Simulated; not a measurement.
Reactions of C4H6Te, SMILES `C=C[Te]C=C`.

Gas-phase electronic energies from the program, PBE0-D4/def2-TZVP geometries. CBS: MP2 limit from def2 TZ/QZ plus the TZ coupled-cluster correction, frozen cores. This one scheme is used for every species, atoms too. DFT in def2-TZVPP. No spin–orbit coupling; open shells (•) take unrestricted orbitals. Spin–orbit coupling would lower the free atoms: a little for C; strongly for Te. def2 core potentials past Kr. For Sn, Te outer-core shells are correlated without core-valence functions, so the limit isn't a true one: a few kJ/mol of doubt a bond, and 10 to 20 or more in all where bonds break to atoms. One conformer a species, not always the lowest.

```tsv
reaction	r2SCAN-D4 (kJ/mol)	ωB97M-V (kJ/mol)	CCSD(T)/CBS(def2) (kJ/mol)
`C=C[Te]C=C` + SiH₄ → `C=C[Te][SiH3]` + ethylene	-83	-88	-86
`C=C[Te]C=C` → `C=CC(=C)[TeH]`	-26	-27	-25
`C=C[Te]C=C` + `C[SiH2][SnH3]` → `C=C[Te][SiH2]C` + `C=[CH][SnH3]`	-39	-50	-48
`C=C[Te]C=C` + `B[SiH2]C` → `C=C[Te][SiH2]C` + `BC=C`	-141	-149	-144
`C=C[Te]C=C` → 4 C• + 6 H• + Te•	4310	4290	4308
`C=C[Te]C=C` + `C[SiH3]` → `C=C[Te][SiH2]C` + ethylene	-89	-95	-93
```

Largest T1 diagnostic: 0.013, for `C=[CH][SnH3]`.

Wall-clock times of runs on species here: PBE0-D4/def2-TZVP vibrational analysis (10 runs), 9 s to 3.7 min each. They ran on 2 to 4 threads of various AMD EPYC and Arm Neoverse processors (where recorded), plus one NVIDIA H100 GPU for one of the runs. Some shared hosts and GPUs; development build.
